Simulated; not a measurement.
Coupled-cluster diagnostics for ReS2⁺.

Geometry of the singlet (PBE0-D4/def2-TZVP):

Cartesian coordinates in Å:
```
Re -0.2595 -0.6591 0.4252
S 0.8174 -0.6389 -1.2941
S -0.5579 1.2980 0.8689
```

In the def2 sets Re takes a core potential; there is no spin–orbit coupling. Correlated methods freeze 10 core orbitals; core or outer-core shells of Re are correlated, in sets that lack core-valence functions. In CCSD on the charge 1 triplet the largest single amplitude is 0.96, so its Hartree–Fock determinant may place the open shell otherwise than the density functionals do. The geometry of the singlet was relaxed on an unsound state (restricted singlet, unstable towards broken spin symmetry). The structure comes from a short search, and lower isomers may exist.

Geometry of the charge 1 triplet (PBE0-D4/def2-TZVP):

Cartesian coordinates in Å:
```
Re -0.011 -0.755 -0.183
S 1.670 0.427 -0.213
S -1.659 0.328 0.396
```

Geometry of the charge 1 quintet (PBE0-D4/def2-TZVP):

```xyz
3

Re   -0.8525   -0.2188    0.1495
S    -0.0411    1.5920   -0.5703
S     0.8937   -1.3732    0.4208
```

Question: Estimate the CCSD(T) correlation energy, the shares of MP2 and (T), T1 and the reference's ⟨S²⟩ for: charge 1, singlet, own geometry in def2-TZVPP; charge 1, triplet, own geometry in def2-TZVPP; charge 1, quintet, own geometry in def2-TZVPP; and the rough time on 4 threads of Arm Neoverse V2 on a shared host.

Answer: 
```json
{"state": "charge 1, singlet, own geometry", "basis": "def2-TZVPP", "correlation (eV)": "-24.697", "MP2 share (%)": "99.4", "(T) share (%)": "7.3", "T1": "0.048", "⟨S²⟩ (pure)": "0.00 (0.00)", "wall time": "6 s", "remarks": "restricted SCF unstable"}
{"state": "charge 1, triplet, own geometry", "basis": "def2-TZVPP", "correlation (eV)": "-22.766", "MP2 share (%)": "87.5", "(T) share (%)": "7.5", "T1": "0.157", "⟨S²⟩ (pure)": "3.35 (2.00)", "wall time": "21 s", "remarks": "flagged by the program, large T1 (0.157), spin-contaminated (⟨S²⟩ 3.35)"}
{"state": "charge 1, quintet, own geometry", "basis": "def2-TZVPP", "correlation (eV)": "-21.759", "MP2 share (%)": "89.0", "(T) share (%)": "6.5", "T1": "0.081", "⟨S²⟩ (pure)": "6.78 (6.00)", "wall time": "18 s", "remarks": "large T1 (0.081), spin-contaminated (⟨S²⟩ 6.78)"}
```
Customary marks for T1 are 0.02 (closed shells), 0.045 (open shells) and about 0.05 (3d metals). T1 exceeds 0.02 in 3 of 3 rows and 0.045 in 3; the higher it lies, the less the single-reference result can be trusted.
